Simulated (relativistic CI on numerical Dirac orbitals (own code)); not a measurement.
# Cf²⁶⁺: sensitivity of the levels to the model

Base calculation: Dirac-Coulomb-Breit CI, KLI orbitals optimised for each configuration, model QED, unscaled Slater integrals.

Configuration list (outside the closed core [Kr] 4d10 4f14): 5s²5p⁶5d⁴, 5s²5p⁶5d³5f, 5s²5p⁵5d⁵, 5s²5p⁶5d³6s, 5s²5p⁶5d³5g, 5s5p⁶5d⁵, 5s²5p⁵5d⁴5f, 5s²5p⁶5d³6p, 5s²5p⁶5d²5f6s, 5s²5p⁵5d⁴5g, 5s5p⁶5d⁴5f, 5s²5p⁶5d²6s6p, 5s²5p⁶5d³6d, 5s²5p⁵5d⁴6s, 5s²5p⁶5d³7s, 5s²5p⁶5d³6f, 5s²5p⁶5d³7p, 5s²5p⁶5d²6s², 5s²5p⁶5d5f6s², 5s²5p⁶5d5g6s², 5s²5p⁵5d²5f6s², 5p⁶5d⁶, 5p⁵5d⁷, 5p⁵5d⁶5f. Double excitations out of closed p, d and f shells are left out; levels of such configurations are missing from the list, as are those of other unlisted configurations, and high levels can miss mixing partners. These lack a partner that the ground configuration has and come out too high: 5s²5p⁵5d⁴5g, 5s²5p⁵5d⁴6s.

Variants: (1) P86 correlation estimate; (2) Breit term removed; (3) only the first configuration. Shifts of the energy above 5s²5p⁶5d⁴ ³P0, in cm⁻¹, for the lowest level and the first level of each name with at least 55 % of one term (blank where a level changes its place among those of its configuration and J or its character, or is not in the variant):

| Level | Base | Δ(1) | Δ(2) | Δ(3) |
| --- | --- | --- | --- | --- |
| 5s²5p⁶5d⁴ ³P0 | 0 | 0 | 0 | 0 |
| 5s²5p⁶5d⁴ ⁵D1 | 109368 | +1 | +2192 | +992 |
| 5s²5p⁶5d⁴ ⁵D0 | 240034 | 0 | +4314 | +1120 |
| 5s²5p⁶5d⁴ ³H5 | 258023 | +10 | +4742 | +4858 |
| 5s²5p⁶5d⁴ ³G5 | 393517 | +10 | +6946 | +4707 |
| 5s²5p⁶5d⁴ ¹S0 | 433983 | +12 | +6486 | +4514 |
| 5s²5p⁶5d⁴ ¹G4 | 451595 | +11 | +6788 | +1867 |

At this charge energies of transitions that change n are usually good to better than 1 %, and those within a shell (Δn = 0) to a few per cent. Terms inside the open d or f shell come out 10 to 20 % too wide with unscaled integrals.

Ionisation energy from the two ground configurations alone: base 744.731 eV; P86 correlation estimate 746.622 eV; Breit term removed 745.308 eV. The NIST ASD value (theoretical) is 744 eV.

LS names give the leading component of a level, which can be under half, so a name can repeat, a term be missing and a line seem to break the LS rules.

Run times: 4 timed runs behind this took 0.11 to 16 s of wall time each, on one thread of Arm Neoverse V1. The hosts were shared with other jobs.
